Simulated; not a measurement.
Reaction (formal exchange of groups at the Si–C bond): `[SiH3]CSSS` + `ClCI` → `[SiH3]C(Cl)I` + `CSSS`

Isolated molecules relaxed with PBE0-D4/def2-TZVP; ΔE leaves out vibrations. CCSD(T)/CBS adds triple-zeta CCSD(T) − MP2 to the extrapolated MP2 energy (def2 sets, frozen cores). DFT in def2-TZVPP. Elements past krypton have def2 core potentials. For I outer-core shells are correlated without core-valence functions, which leaves a few kJ/mol of doubt a bond. One conformer a species, not always the lowest.

`[SiH3]CSSS`:

Cartesian coordinates in Å:
```
Si -0.856 -0.743 1.284
C -0.522 0.809 0.270
S 1.216 1.323 0.285
S 2.170 -0.138 -0.746
S 1.940 0.273 -2.747
H -0.500 -0.473 2.699
H -2.302 -1.087 1.194
H -0.056 -1.884 0.776
H -0.862 0.728 -0.765
H -1.061 1.653 0.713
H 0.832 -0.461 -2.964
```

`ClCI`:

Z-matrix (Å, degrees):
```
C
Cl 1 1.754
I 1 2.135 2 113.9
H 1 1.085 2 109.1 3 -118.9
H 1 1.085 2 109.1 3 118.9
```

`[SiH3]C(Cl)I`:

Cartesian coordinates in Å:
```
Si 0.805 -0.173 0.555
C -0.787 -0.024 -0.454
Cl -0.501 -0.531 -2.123
I -1.503 1.998 -0.323
H 1.810 0.741 -0.032
H 0.507 0.195 1.961
H 1.274 -1.581 0.483
H -1.606 -0.626 -0.066
```

`CSSS`:

Cartesian coordinates in Å:
```
C -0.845 -1.053 -0.549
S 0.323 0.144 -1.218
S 1.671 0.347 0.285
S 0.871 1.631 1.677
H -0.340 -1.981 -0.287
H -1.576 -1.244 -1.339
H -1.357 -0.636 0.318
H 1.253 2.792 1.112
```

```csv
level,ΔE (kcal/mol),difference from CCSD(T)/CBS
PBE-D4,-0.5,0.8
r2SCAN-D4,-0.8,0.5
ωB97M-V,-0.9,0.4
PBE,-0.6,0.7
SCS-MP2/def2-TZVPP,-1.4,-0.1
CCSD/def2-TZVPP,-0.9,0.4
HF/def2-QZVPP,-0.8,0.5
MP2/def2-QZVPP,-1.6,-0.3
SCS-MP2/def2-QZVPP,-1.5,-0.2
HF/CBS(def2),-0.8,0.5
CCSD(T)/CBS,-1.3,0
```

Largest T1 diagnostic among the species: 0.014.

CCSD(T)/CBS has its own doubt, a few kJ/mol and more with outer-core shells, so smaller differences from it don't rank the levels.

Wall-clock times of runs on species here (5 to 11 atoms): PBE-D4/def2-TZVPP single point (4 runs), 1.1 to 3.8 s each; r2SCAN-D4/def2-TZVPP single point (4 runs), 2.6 to 7.5 s each; B97M-V/def2-TZVPP single point (3 runs), 4.2 to 19 s each; MP2/def2-QZVPP single point (4 runs), 4.9 to 42 s each; PBE0-D4/def2-TZVP relaxation (4 runs), 8 to 60 s each; PBE0-D4/def2-TZVP vibrational analysis (3 runs), 19 s to 3.9 min each. They ran on 2 to 4 threads of Arm Neoverse V1 (where recorded). Some hosts were shared, and the program was a development build.
